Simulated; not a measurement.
Results of a calculation; reference values are marked as such.
Ionisation ladder of osmium, from Os I to Os XXII. Each ion is in the ground configuration listed by NIST, and IE = E(next ion) - E(this ion). Code: a radial shooting solver on a logarithmic mesh with Libxc functionals. Model: scalar-relativistic Kohn-Sham, SCAN, spin-polarised, spherical densities, finite nucleus; open shells are filled with parallel spins first (spin-orbit coupling, left out, can overturn this in heavy ions); meta-GGA in the generalised Kohn-Sham scheme; Fermi nuclear charge, rms radius 5.4126 fm.

| species | configuration | E (hartree) | IE, Delta-SCF (eV) | -e(HOMO) (eV) | HOMO | <r> HOMO (bohr) | IE, NIST (eV) | kind | error (eV) |
|---|---|---|---|---|---|---|---|---|---|
| Os I | [Xe] 4f14 5d6 6s2 | -17253.4209 | 8.437 | 4.669 | 5d down | 1.87 | 8.438 | exp. | -0.001 |
| Os II | [Xe] 4f14 5d6 6s1 | -17253.1109 | 17.913 | 11.986 | 5d down | 1.76 | 17 | semi-emp. | +0.913 |
| Os III | [Xe] 4f14 5d6 | -17252.4526 | 26.226 | 20.872 | 5d down | 1.71 | 25 | theory | +1.226 |
| Os IV | [Xe] 4f14 5d5 | -17251.4888 | 43.240 | 36.812 | 5d up | 1.59 | 41 | theory | +2.240 |
| Os V | [Xe] 4f14 5d4 | -17249.8997 | 56.670 | 49.837 | 5d up | 1.52 | 55 | theory | +1.670 |
| Os VI | [Xe] 4f14 5d3 | -17247.8172 | 70.832 | 63.658 | 5d up | 1.47 | 70 | theory | +0.732 |
| Os VII | [Xe] 4f14 5d2 | -17245.2141 | 85.624 | 78.161 | 5d up | 1.42 | 85 | theory | +0.524 |
| Os VIII | [Xe] 4f14 5d1 | -17242.0675 | 100.87 | 93.232 | 5d up | 1.38 | 102.0 | semi-emp. | -1.2 |
| Os IX | [Xe] 4f14 | -17238.3606 | 172.54 | 163.41 | 5p | 1.10 | 168.7 | semi-emp. | +3.8 |
| Os X | [Kr] 4d10 4f14 5s2 5p5 | -17232.0197 | 192.33 | 182.18 | 5p down | 1.08 | 190 | theory | +2.3 |
| Os XI | [Kr] 4d10 4f14 5s2 5p4 | -17224.9518 | 211.67 | 202.62 | 5p down | 1.06 | 213 | theory | -1.3 |
| Os XII | [Kr] 4d10 4f14 5s2 5p3 | -17217.1729 | 236.94 | 227.27 | 5p up | 1.05 | 235 | theory | +1.9 |
| Os XIII | [Kr] 4d10 4f14 5s2 5p2 | -17208.4654 | 282.48 | 247.10 | 5p up | 1.03 | 269 | theory | +13.5 |
| Os XIV | [Kr] 4d10 4f13 5s2 5p2 | -17198.0845 | 253.89 | 272.76 | 5p up | 1.01 | 298 | theory | -44.1 |
| Os XV | [Kr] 4d10 4f14 5s2 | -17188.7543 | 334.77 | 316.72 | 4f | 0.527 | 322 | theory | +12.8 |
| Os XVI | [Kr] 4d10 4f13 5s2 | -17176.4517 | 371.77 | 353.08 | 4f down | 0.516 | 367 | theory | +4.8 |
| Os XVII | [Kr] 4d10 4f12 5s2 | -17162.7892 | 404.73 | 390.74 | 4f down | 0.505 | 410 | theory | -5.3 |
| Os XVIII | [Kr] 4d10 4f12 5s1 | -17147.9155 | 432.72 | 419.53 | 4f down | 0.500 | 436 | theory | -3.3 |
| Os XIX | [Kr] 4d10 4f12 | -17132.0132 | 469.60 | 449.63 | 4f down | 0.498 | 470 | theory | -0.4 |
| Os XX | [Kr] 4d10 4f11 | -17114.7556 | 510.41 | 489.86 | 4f down | 0.489 | 520 | theory | -9.6 |
| Os XXI | [Kr] 4d10 4f10 | -17095.9985 | 552.30 | 531.23 | 4f down | 0.480 | 570 | theory | -17.7 |
| Os XXII | [Kr] 4d10 4f9 | -17075.7019 | 595.26 | 573.67 | 4f down | 0.472 | 620 | theory | -24.7 |

Reference values: NIST Atomic Spectra Database (exp. = measured, semi-emp. = semi-empirical, theory = theoretical value adopted there). Errors are taken from the NIST values before rounding. The ionisation energy per charge of the ion left behind rises most, in proportion, at Os IX ([Xe] 4f14), from 12.609 to 19.172 eV. Against the entries that are not theoretical the mean signed error is +1.6 % and the largest +5.4 %. Open shells are spherical and high-spin; term and fine-structure splittings are not resolved. Spin-orbit splitting is averaged out at the scalar-relativistic level. Where the value falls from one ion to the next, the NIST configurations are not the lowest of this model.

Time and hardware: 23 timed runs behind this took 0.19 to 4.2 s of wall time each (median 0.24 s), on one thread (processor not recorded).
